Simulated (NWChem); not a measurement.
System: C2H3ClO2Si; SMILES Cl[SiH]1OC=CO1

NWChem input:

```
start job
memory heap 200 mb stack 900 mb global 1100 mb
geometry units angstroms noautosym nocenter noautoz
  Cl    -0.435021     1.989926     0.000000
  Si     0.661504     0.244160     0.000000
  O      0.224269    -0.780449     1.254266
  C     -0.419985    -1.870136     0.668059
  C     -0.419985    -1.870136    -0.668059
  O      0.224269    -0.780449    -1.254266
  H      2.082211     0.617171     0.000000
  H     -0.850196    -2.591202     1.347866
  H     -0.850196    -2.591202    -1.347866
end
basis spherical
  * library 6-311g**
end
dft
  xc b3lyp
  iterations 150
end
property
  shielding 6 1 2 3 4 7 8
end
task dft property
```

Structure relaxed at the B3LYP/6-31G* (spherical d) level.

GIAO values for the isolated, static molecule; σ is the absolute isotropic shielding, δ = σ(reference) − σ with the isolated reference molecule computed at the same levels (13C: tetramethylsilane, 1H: tetramethylsilane, 17O: water, 29Si: tetramethylsilane).

Atoms are numbered as in the input.

Give the results of this calculation. (B3LYP/6-311G** (spherical d), GIAO.) Quantities: σ Cl1 (ppm); δ Si2 (ppm); δ O3 (ppm); δ C4 (ppm); δ H7 (ppm); δ H8 (ppm).


```yaml
"σ Cl1 (ppm)": 813.9
"δ Si2 (ppm)": -3.7
"δ O3 (ppm)": 140.8
"δ C4 (ppm)": 139.2
"δ H7 (ppm)": 6.02
"δ H8 (ppm)": 6.72
```
